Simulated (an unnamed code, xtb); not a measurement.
One start relaxed at several levels (xtb for GFN2-xTB, else the unnamed code in def2-TZVP; correlated levels with the program's default frozen cores; the unnamed code runs restricted): boric acid (intended: SMILES OB(O)O), reference geometry (rough xTB geometry).

```xyz
7

O      0.9637    -1.0999     0.5255
B      0.2050    -0.1170    -0.0035
O     -1.0398     0.1032     0.5313
O      0.7270     0.5943    -1.0358
H      0.5401    -1.5554     1.2521
H     -1.5575     0.8131     0.1549
H      0.1617     1.2618    -1.4243
```
Charge 0, spin multiplicity 1.

MP2 started from a stationary point reached with PBE0-D3(BJ)/def2-TZVP. Bonds are judged by distance (1.2 times the sum of covalent radii, 1.32 for bridging hydrogen, 1.5 where pieces are held stiffly; atoms across a flat four-ring of two O, N, S or halogen bridges, and doubly bridged s-block atoms, are not joined).

| level | first stationary point | lowering from it (kcal/mol) | final structure | point group | B–O bonds (Å) | O–H bonds (Å) | lowest mode (cm⁻¹) | rough cost (core-s, shared machine) |
|---|---|---|---|---|---|---|---|---|
| GFN2-xTB | minimum | 0.0 | same bonds | Cs | 1.350 to 1.372 | 0.956 to 0.957 | 394 | - |
| PBE | minimum | 0.0 | same bonds | Cs | 1.373 to 1.389 | 0.968 to 0.970 | 274 | 70 |
| PBE0 | minimum | 0.0 | same bonds | Cs | 1.360 to 1.376 | 0.957 to 0.959 | 294 | 80 |
| MP2 | minimum | 0.0 | same bonds | Cs | … | … | … | 300 (from a pre-relaxed start) |

Problem. Estimate the withheld MP2 entries.

Solution. 
- MP2, B–O bonds (Å): 1.366 to 1.383
- MP2, O–H bonds (Å): 0.961 to 0.964
- MP2, lowest mode (cm⁻¹): 281

GFN2-xTB: Another start of this set ends 5.06 kcal/mol lower at this level (same bonds; that end against this one: another conformation or arrangement; C3h).
PBE: Another start of this set ends 4.36 kcal/mol lower at this level (same bonds; that end against this one: another conformation or arrangement; C3h).
PBE0: Another start of this set ends 4.59 kcal/mol lower at this level (same bonds; that end against this one: another conformation or arrangement; C3h).
MP2: Another start of this set ends 4.69 kcal/mol lower at this level (same bonds; that end against this one: another conformation or arrangement; C3h).
